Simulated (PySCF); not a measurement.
Ligands exchanged one at a time, B H-OH. Isolated molecules, 0 K electronic values unless said otherwise. One relaxed conformer stands for each flexible species; it need not be the lowest. Strings in code marks are SMILES.

The HOMO–LUMO gap from two functionals at the same geometries (PBE0-D4/def2-TZVP), both in PySCF: PBE-D3(BJ)/def2-TZVP and B3LYP-D3(BJ)/def2-TZVP. B3LYP has the VWN-RPA correlation part, as in Gaussian. The basis has no diffuse functions. For `OBO` the B3LYP LUMO lies above zero (0.52 eV), so it is unbound, and that gap depends on the basis and would shrink with diffuse functions.

| species | PBE-D3(BJ)/def2-TZVP (eV) | B3LYP-D3(BJ)/def2-TZVP (eV) |
|---|---|---|
| 0 of 3 H replaced by OH (`B`) | 5.42 | 7.51 |
| 1 of 3 H replaced by OH (`BO`) | 5.94 | 8.00 |
| 2 of 3 H replaced by OH (`OBO` (H–O–B–O torsion 0°, O–B–O–H torsion 180°)) | 7.69 | 9.65 |
| 3 of 3 H replaced by OH (`OB(O)O` (a polar conformer with a dipole of about 3 D, not the lowest one, which has C3h symmetry and no dipole)) | 6.70 | 8.62 |

Over these four rows, which are the whole series, PBE minus B3LYP-D3(BJ): mean -2.01 eV, from -2.09 eV to -1.91 eV.
